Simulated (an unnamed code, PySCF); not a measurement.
Br₂ClGa (SMILES [Cl][Ga]([Br])[Br]), singlet, at a GFN2-xTB geometry (such geometries of metal compounds can be far from the true shape). Base run: CASSCF(2,2)/STO-3G (PySCF).

Here is a job for PySCF.
```python
from pyscf import gto, scf, mcscf
import numpy

mol = gto.M(
    atom='''
Ga    0.401397   -0.029996   -0.102649
Cl    2.412592   -0.180288   -0.616973
Br   -0.448413   -1.060798    1.754750
Br   -1.078941    1.174934   -1.364159
''',
    basis='sto-3g',
    charge=0,
    spin=0,
    verbose=4,
)

mf = scf.RHF(mol)
mf.kernel()
mc = mcscf.CASSCF(mf, 2, 2)
mc.fix_spin_(ss=0.0)
mc.kernel()
occ = numpy.linalg.eigvalsh(mc.fcisolver.make_rdm1(mc.ci, mc.ncas, mc.nelecas))[::-1]
ss = mc.fcisolver.spin_square(mc.ci, mc.ncas, mc.nelecas)[0]
print('natural occupations', occ.round(4), ' <S^2>', round(ss, 4))
```

Programs used: unnamed code, PySCF; a row that names a program was run with it.

Each row names what was changed in the base input (with any setting that the change needs).

```csv
change,ΔE vs base (kcal/mol),natural occupations,<S^2> of the state,outcome
base,0.000,1.97 0.03,0.00,converged
conv_tol = 1e-5,6.35,2.00 0.00,0.00,converged
fix_spin_ = off,0.000,1.97 0.03,0.00,converged
state_average = 2 states,(withheld),-,-,converged
"active space = 6 electrons, 7 orbitals",-,-,-,not converged
"active space = 4 electrons, 5 orbitals",-,-,-,not converged
"code = unnamed; correction = SC-NEVPT2, all electrons",(withheld),-,-,converged
orbitals = fixed (CASCI),6.35,2.00 0.00,0.00,converged
"active space = 10 electrons, 9 orbitals",-,-,-,not converged
code = unnamed,0.005,-,-,converged
"active space = 2 electrons, 3 orbitals",-0.001,1.97 0.03 0.00,0.00,converged
```

**Question.** Some entries are withheld; supply them.

**Answer.** 
- state_average = 2 states, ΔE vs base (kcal/mol): 13.75
- code = unnamed; correction = SC-NEVPT2, all electrons, ΔE vs base (kcal/mol): -28.26

Active orbitals are taken around the Fermi level unless the row says otherwise; CASSCF can end in different local minima, and two programs can end on different orbitals. State-averaged rows give the lowest state.
